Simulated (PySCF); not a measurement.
Worked example: chemical shift, span and skew from a shielding tensor

Al2(mu-OMe)2(Cl)4 (C2H6Al2Cl4O2), SMILES [Cl][Al]([Cl])[O]C.[Cl][Al]([O]C)[Cl] (of the two monomers; the molecule is their bridged dimer), neutral, multiplicity 1. Atoms are numbered in the order given.

```xyz
16

Al     0.0000     0.0000     1.3914
Al     0.0000     0.0000    -1.3914
O     -1.0869     0.5087     0.0000
C     -2.1707     1.4500     0.0000
H     -2.0961     2.0851     0.8946
H     -3.1275     0.9083     0.0000
H     -2.0961     2.0851    -0.8946
Cl     0.6036     1.7002     2.4745
Cl    -0.6036    -1.7002     2.4745
O      1.0869    -0.5087     0.0000
C      2.1707    -1.4500     0.0000
H      2.0961    -2.0851    -0.8946
H      2.0961    -2.0851     0.8946
H      3.1275    -0.9083     0.0000
Cl     0.6036     1.7002    -2.4745
Cl    -0.6036    -1.7002    -2.4745
```
Charge 0, spin multiplicity 1.

Geometry: r2SCAN-D4/def2-SVP. The isomer is the one that the SMILES or the coordinates give; other isomers of the formula were not compared. One conformer was computed; it need not be the lowest.

GIAO shieldings from HF/pcSseg-1 (PySCF), non-relativistic, no solvent. The symmetric part of the tensor of C4 has the principal values 112.1, 118.5, 189.9 ppm. The same nucleus in TMS has σ = 192.6 ppm at this level (PySCF, at its B3LYP-D3(BJ)/def2-TZVP geometry). Without spin–orbit terms, shifts of atoms bonded to Cl or Br come out too high.

**Question.** Work out the isotropic shielding, the ¹³C shift against TMS, the span and the skew.

**Answer.** 
σ(iso) = (σ11 + σ22 + σ33)/3 = 140.2 ppm. δ = σ(ref) − σ(iso) = 192.6 − (140.2) = 52.4 ppm.
Span Ω = σ33 − σ11 = 77.8 ppm. Skew κ = 3(σ(iso) − σ22)/Ω = 0.84. Tumbling in solution averages the tensor to δ; in a static solid the shielding alone would spread this spin-1/2 line over Ω.
